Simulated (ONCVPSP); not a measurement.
**Cutoff test, Fr (Z = 87), ONCV**

ONCVPSP 4.0.1 input, shortened (lines: element, Z, core and valence counts, functional; n l f; lmax; l rc ep ncon nbas qcut; lloc lpopt rc5 dvloc0; l nproj debl; icmod fcfact rcfact), LDA (Perdew-Zunger), scalar-relativistic:

```
  Fr 87.00   13    4        3      upf
    1    0    2.00
    2    0    2.00
    2    1    6.00
    3    0    2.00
    3    1    6.00
    3    2   10.00
    4    0    2.00
    4    1    6.00
    4    2   10.00
    4    3   14.00
    5    0    2.00
    5    1    6.00
    5    2   10.00
    6    0    2.00
    6    1    6.00
    7    0    0.75
    7    1    0.25
    2
    0    3.30    0.00    5    9    4.20
    1    3.45    0.00    3    6    3.70
    2    3.35    0.19    4    8    2.90
    4    5    2.95    0.00
    0    2    3.50
    1    2    2.30
    2    2    1.40
    3    5.75    1.15
```

In the d channel the program set the typed energies aside and used 0.050, 1.450 Ha.

Question: For each optimised wave give the share of its norm inside rc, the residual kinetic energy above qcut (Ha) and the cutoffs (Ha) for errors of 10, 1, 0.1 and 0.01 mHa per electron.

Answer:

| wave | norm inside rc | residual KE | 10 mHa | 1 mHa | 0.1 mHa | 0.01 mHa |
| --- | --- | --- | --- | --- | --- | --- |
| 6s | 0.985 | 1.2e-06 | 3.3 | 5.4 | 6.8 | 7.8 |
| 7s | 0.112 | 1.2e-06 | 1.4 | 4.7 | 6.5 | 7.7 |
| 6p | 0.921 | 1.5e-07 | 2.4 | 3.3 | 4.1 | 4.8 |
| 7p | 0.027 | 1.2e-07 | 1.3 | 2.3 | 3.1 | 3.8 |
| d projector 1 | 0.512 | 1.2e-05 | 2.0 | 2.9 | 3.6 | 4.3 |
| d projector 2 | 0.240 | 9.2e-05 | 3.2 | 3.8 | 4.5 | 21.5 |

The occupied waves need 5.4 Ha and 6.8 Ha for 1 and 0.1 mHa.

The ONCVPSP run behind this took 16 s on one thread (processor not recorded).
